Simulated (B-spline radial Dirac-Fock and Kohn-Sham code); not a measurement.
Compton profile of U

System: neutral uranium in the configuration [Rn] 5f1 6d3 7s2 (an excited configuration).

Input of the calculation (task.json; shells as n, l, electrons):

```json
{"items": [{
  "Z": 92,
  "q": 0,
  "cfg": [[1, 0, 2], [2, 0, 2], [2, 1, 6], [3, 0, 2], [3, 1, 6], [3, 2, 10], [4, 0, 2], [4, 1, 6], [4, 2, 10], [4, 3, 14], [5, 0, 2], [5, 1, 6], [5, 2, 10], [5, 3, 1], [6, 0, 2], [6, 1, 6], [6, 2, 3], [7, 0, 2]],
  "A": 238,
  "rrms": 5.8571,
  "do": ["scatter"],
  "s": [0.0, 0.05, 0.1, 0.15, 0.2, 0.25, 0.3, 0.35, 0.4, 0.45, 0.5, 0.6, 0.7, 0.8, 0.9, 1.0, 1.1, 1.2, 1.4, 1.6, 1.8, 2.0, 2.5, 3.0, 3.5, 4.0, 5.0, 6.0],
  "pz": [0, 0.1, 0.14, 0.2, 0.28, 0.39, 0.54, 0.76, 1.1, 1.5, 2.1, 3.0, 4.2, 5.9, 8.2, 12.0, 16.0, 23.0, 32.0, 45.0, 63.0],
  "hv_scatter": [5000, 8047.8, 10000, 30000, 100000, 200000, 500000, 1000000]
}]}
```

Launch: `python xray_run.py task.json out`

Calculated with an atomic code on a B-spline grid, using the impulse approximation on Dirac-Fock orbitals of the configuration average with a finite nucleus. pz is in atomic units of momentum; subshell profiles are per electron, for a selection of subshells; open shells are spread over both j values by their weights.

```
  pz  J total   J 4s1/2   J 5f7/2   J 7s1/2
 0.2    12.79     0.115     0.176      1.03
0.28    11.93     0.115     0.176     0.647
0.39    11.01     0.114     0.176     0.286
0.54    10.18     0.113     0.176     0.101
0.76    9.155     0.111     0.175    0.0753
 1.1    7.473     0.106     0.171    0.0502
 1.5    6.063    0.0981     0.156    0.0148
 2.1    5.025    0.0840     0.119   0.00571
   3    3.912    0.0609    0.0626   0.00370
 4.2    2.808    0.0347    0.0199  0.000775
 5.9    2.112    0.0159   0.00345  0.000564
 8.2    1.475    0.0122   0.00169  0.000146
  12   0.7976   0.00845   0.00122  6.96e-05
  16   0.4766   0.00266  0.000510  2.71e-05
  23   0.2288   0.00120  8.54e-05  6.75e-06
  32   0.1060  0.000690  9.31e-06  4.35e-06
  45  0.04346  0.000107    < 1e-6    < 1e-6
  63  0.01714  3.68e-05    < 1e-6    < 1e-6
```

**Question.** What is the peak value J(0), and which subshell contributes most to it?

**Answer.** J(0) = 14.23. The 7s1/2 subshell gives the largest part, 24 %.

Mean momentum ⟨p⟩ by subshell (a.u.): 1s1/2 111, 2s1/2 39.6, 2p1/2 51.3, 2p3/2 41.3, 3s1/2 19.6, 3p1/2 23.3, 3p3/2 20.3, 3d3/2 24.4, 3d5/2 23.5, 4s1/2 10.5, 4p1/2 11.8, 4p3/2 10.6, 4d3/2 11.9, 4d5/2 11.5, 4f5/2 12.5, 4f7/2 12.3, 5s1/2 5.21, 5p1/2 5.60, 5p3/2 5.04, 5d3/2 5.11, 5d5/2 4.94, 5f5/2 3.89, 5f7/2 3.82, 6s1/2 2.29, 6p1/2 2.32, 6p3/2 2.01, 6d3/2 1.52, 6d5/2 1.44, 7s1/2 0.670.
